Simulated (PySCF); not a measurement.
# J couplings in [Cu(C2H2)2]+

Geometry (Å), atoms numbered from 1 in this order:
```xyz
9

Cu    0.0153   -0.0100   -0.0030
C    -0.1528    0.5253    1.9980
C     0.1977   -0.6513    1.9698
H    -0.4568    1.5453    2.2068
H     0.5025   -1.6803    2.1276
C     0.5945    0.2270   -1.9870
C    -0.5802   -0.1313   -1.9914
H     1.6175    0.5392   -2.1675
H    -1.6050   -0.4334   -2.1790
```

Total charge +1.

Method: PBE/pcJ-1 (pcSseg-1 on Cu)//PBE0-D3(BJ)/def2-SVP, PySCF 2.14.0 with density-fitted response routines; isolated molecule, single conformer, non-relativistic. Couplings are averaged over pairs made equivalent by symmetry, fast rotation or ring inversion, so a value needn't be that of the named pair in this geometry, while other rotamers aren't included; one pair stands for each set, and the list holds those of at least 1.5 Hz over up to four bonds.

Isotopes: ¹³C, ¹H.

```
  pair  bonds  J (Hz)
C2, C3      1   150.3
C2, H4      1       ?
C2, H5      2       ?
H4, H5      3     9.6
```

Task: Estimate the withheld couplings, with signs.

Result: 
- ¹J(C2,H4) = 268.2 Hz (bond length 1.085 Å)
- ²J(C2,H5) = 48.5 Hz

Timing: the PBE/pcJ-1 Cu:pcSseg-1 indirect spin-spin coupling run behind this (9 atoms in its input) needed 35 s (wall time) on one thread of Arm Neoverse V1, with a peak memory of 0.61 GiB. The host was shared with other jobs.
